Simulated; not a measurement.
The mean radii <r> (bohr) of the occupied orbitals of an atom or ion are listed with their occupations. All-electron calculation, Dirac Kohn-Sham, PBE, spin-unpolarised, spherical densities, point nucleus. Program: a radial shooting solver on a logarithmic mesh with Libxc functionals.

orbital  occ.      <r>
1s1/2       2  0.01455
2s1/2       2  0.06041
2p1/2       2  0.04921
2p3/2       4  0.05890
3s1/2       2   0.1571
3p1/2       2   0.1480
3p3/2       4   0.1655
3d3/2       4   0.1431
3d5/2       6   0.1484
4s1/2       2   0.3436
4p1/2       2   0.3429
4p3/2       4   0.3786
4d3/2       4   0.3779
4d5/2       6   0.3888
4f5/2       6   0.3850
4f7/2       8   0.3907
5s1/2       2   0.7323
5p1/2       2   0.7682
5p3/2       4   0.8495
5d3/2       4   0.9793
5d5/2       6    1.010
6s1/2       2    1.678
6p1/2       2    1.917
6p3/2       4    2.177
7s1/2       2    4.744

Name the element and its charge. Open shells, if any, fill j = l - 1/2 first.

Answer. Z = 88, radium, charge 0: Ra in [Rn] 7s2. The 1s radius gives Z: for a bare nucleus <r> = (2 gamma + 1)/(2Z) with gamma = sqrt(1 - (Z/c)^2), 0.01439 bohr for Z = 88, and screening makes it slightly larger (0.01455 here). The occupations add up to 88, and the charge is Z minus that.

Time and hardware: the calculation behind this took 0.29 s on one thread (processor not recorded).
